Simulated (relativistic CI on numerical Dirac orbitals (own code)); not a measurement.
**Inner-shell lines of Mt⁸¹⁺**

Calculated at this level of theory: Dirac-Coulomb-Breit CI, KLI orbitals optimised for each configuration, QED by a radiative potential, unscaled Slater integrals (own radial code, finite nucleus).

CI space (outside the closed core 1s2 2s2 3s2 3p6 3d10): 2p6, 2p5.4s, 2p5.4d. Levels of other configurations are missing.

The table holds the strongest lines. The upper levels have an inner-shell vacancy. Auger decay, open to those above the ionisation limit, is not computed, and radiative decays to configurations outside the model are missing too. Absolute energies can be off by a few tenths of a per cent, so close lines can change order. LS names give the leading component, which can be well under half, for lower levels too. Brackets number the levels in order of energy.

```tsv
λ (Å)	Upper	Lower	A (s⁻¹)	gA (s⁻¹)
0.518311	2p5.4s 1P°_1 [3]	2p6 1S_0 [1]	3.14e+14	9.41e+14
0.491455	2p5.4d 3P°_1 [6]	2p6 1S_0 [1]	2.62e+14	7.87e+14
0.48806	2p5.4d 1P°_1 [11]	2p6 1S_0 [1]	3.63e+15	1.09e+16
0.37394	2p5.4s 3P°_1 [12]	2p6 1S_0 [1]	8.84e+13	2.65e+14
0.359628	2p5.4d 3D°_1 [15]	2p6 1S_0 [1]	2.87e+15	8.61e+15
```

Cost: the run behind this took 0.29 s of wall time on one thread (processor not recorded).
